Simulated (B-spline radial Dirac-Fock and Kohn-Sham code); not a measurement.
Ds⁹⁶⁺: scattering cross sections and density moments

System: darmstadtium as Ds⁹⁶⁺, configuration 1s2 2s2 2p6 3s2 3p2 (predicted ground configuration).

Input file task.json (cfg lists n, l and occupation; rrms is the nuclear radius in fm):

```json
{"items": [{
  "Z": 110,
  "q": 96,
  "cfg": [[1, 0, 2], [2, 0, 2], [2, 1, 6], [3, 0, 2], [3, 1, 2]],
  "A": 282,
  "rrms": 6.0522,
  "do": ["scatter"],
  "s": [0.0, 0.07, 0.09, 0.11, 0.14, 0.18, 0.22, 0.28, 0.35, 0.43, 0.54, 0.68, 0.84, 1.06, 1.32, 1.65, 2.06, 2.58, 3.23, 4.04, 5.05, 6.31, 7.89],
  "pz": [0, 0.1, 0.2, 0.3, 0.4, 0.5, 0.6, 0.8, 1.0, 1.2, 1.4, 1.6, 1.8, 2.0, 2.5, 3.0, 4.0, 5.0, 7.0, 10.0, 15.0, 20.0, 30.0, 40.0, 60.0, 100.0],
  "hv_scatter": [1000, 8047.8, 10000, 17479.3, 20000, 30000, 100000, 1000000]
}]}
```

Run with: `python xray_run.py task.json out`

The computed values come from a B-spline atomic structure program: relativistic Hartree-Fock (Dirac-Fock) wave functions, averaged over the configuration.

```
Sum of ⟨r⟩                          : 0.7725 bohr
Sum of ⟨r²⟩                         : 0.06993 bohr²
Sum of ⟨1/r⟩                        : 725.04 per bohr
Langevin diamagnetic susceptibility : -0.0554 × 10⁻⁶ cm³/mol
Lamb shielding (α²/3)Σ⟨1/r⟩         : 12870 ppm
```

Coherent scattering is the Thomson cross section weighted by f₀², without anomalous dispersion; incoherent scattering is Klein-Nishina weighted by S. The Lamb formula is the non-relativistic shielding expression. Electron correlation is left out. A dash stands where the photon energy is too low for the impulse approximation behind that column.

```
hν (keV)  coherent (b)  incoherent (b)  incoherent per electron (b)
       1         130.4               –                            –
  8.0478         128.4               –                            –
      10         127.3               –                            –
 17.4793         121.5               –                            –
      20         119.0               –                            –
      30         107.5               –                            –
     100         45.36           2.863                        0.204
    1000         1.321           2.717                        0.194
```

Incoherent scattering overtakes coherent scattering between 100 and 1000 keV.
